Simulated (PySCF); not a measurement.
The numbers are results of PySCF 2.14.0 with PBE-D3(BJ)/def2-TZVP // PBE-D3(BJ)/def2-SVP, not measurements. All species are isolated molecules in the gas phase. Delta-SCF ions had no search for a lower state. Excitations are Tamm–Dancoff values on a coarser integration grid. The basis has no diffuse functions, so Rydberg states are missing or too high.

Reference species (SMILES): `FC1(F)C=CC2=C1C=CC2(F)F` (neutral, multiplicity 1).

| Quantity | Result |
|---|---|
| vertical ionisation energy (Delta-SCF) | 8.30 eV |
| T1 excitation (TDA) | 1.40 eV |
| HOMO | -5.61 eV |
| adiabatic ionisation energy (no zero-point term) | 8.18 eV |

Changed species: `B1C=CC2=C1C=CB2` (E = [BH]; the reference has E = C(F)(F)).

Task: Predict the effect on the vertical ionisation energy (Delta-SCF), T1 excitation (TDA), HOMO and adiabatic ionisation energy (no zero-point term).

Result: the vertical ionisation energy (Delta-SCF) falls by 0.54 eV, to 7.76 eV; the T1 excitation (TDA) drops by 1.35 eV, to 0.05 eV; the HOMO rises by 0.52 eV, to -5.09 eV; the adiabatic ionisation energy (no zero-point term) falls by 0.59 eV, to 7.59 eV.
